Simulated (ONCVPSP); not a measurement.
# Hardness and transferability of assorted potentials

Generated with ld1.x 7.5 (TM, RRKJ, ultrasoft, PAW), atompaw 4.2 or ONCVPSP 4.0.1. The cutoff is in Ry: for ld1.x and atompaw files where the sum of valence levels is converged to 10 mRy in a Bessel basis, for ONCV files where the hardest occupied wave has 1 mHa per electron of residual kinetic energy. The error is the largest all-electron minus pseudo excitation energy over each file’s own four to seven test configurations (ionisations up to +4, promotions, holes and added fractions of an electron), all of which were solved. The labels leave out finer settings (local radius, basis sizes, second energies), which also bear on the numbers. Spin-polarised tests are not counted. The rows are a selection from randomly drawn settings: files with unsolved tests, undetermined cutoffs or missed reference levels are left out.

A true bound ghost makes a file unfit for plane-wave use even where its test errors are small: the radial tests pick states by their node count and pass the ghost by.

```csv
element,potential,cutoff (Ry),largest error (meV),bound ghosts
Cr,"ONCV, PBEsol, scalar-relativistic, rc 0.80/1.05/1.05/1.15 (spdf), local smoothed, core correction yes, reference 3s2 3p6 3d5, qcut 8.8/6.9/10.5/10.8, projectors 2/3/1/1",146,-25,none
Te,"ONCV, PBE, scalar-relativistic, rc 1.35/1.40/1.45/1.35 (spdf), local f, core correction yes, reference 4p6 4d10 5s2 5p4, qcut 3.8/8/10.3/7.6, projectors 2/2/1/0",176,-56,"s, p"
Ac,"ONCV, PBEsol, scalar-relativistic, rc 2.80/3.20/4.00/3.70 (spdf), local smoothed, core correction yes, reference 6s2 6p6 6d1 7s1, qcut 5.6/4.8/4.1/2.6, projectors 2/2/1/3",17,-5.0,f
```

Question: Fill in the row for Ge: ONCV, PBEsol, scalar-relativistic, rc 0.95/1.30/0.95 (spd), local smoothed, core correction no, reference 3s2 3p6 3d10 4s2 4p1, qcut 16.8/11.4/17.8, projectors 3/2/2.

Answer: cutoff 240 Ry, largest error +27 meV, bound ghosts: none.

Question: Fill in the row for Kr: ONCV, revPBE, scalar-relativistic, rc 1.10/1.70/1.00 (spd), local smoothed, core correction yes, reference 3d10 4s2 4p6, qcut 5.5/4.8/12.4, projectors 2/2/3.

Answer: cutoff 405 Ry, largest error -22 meV, bound ghosts: s.

Question: Fill in the row for W: ONCV, LDA (Perdew-Wang 92), scalar-relativistic, rc 2.00/2.25/2.80/2.15 (spdf), local smoothed, core correction no, reference 5s2 5p6 5d4 6s1 6p1, qcut 4.5/7.3/5.3/5, projectors 2/2/2/1.

Answer: cutoff 25 Ry, largest error -9.3 meV, bound ghosts: none.

Time and hardware: 6 timed runs behind this took 3.7 to 6 s of wall time each (median 4.8 s), on one thread (processor not recorded).
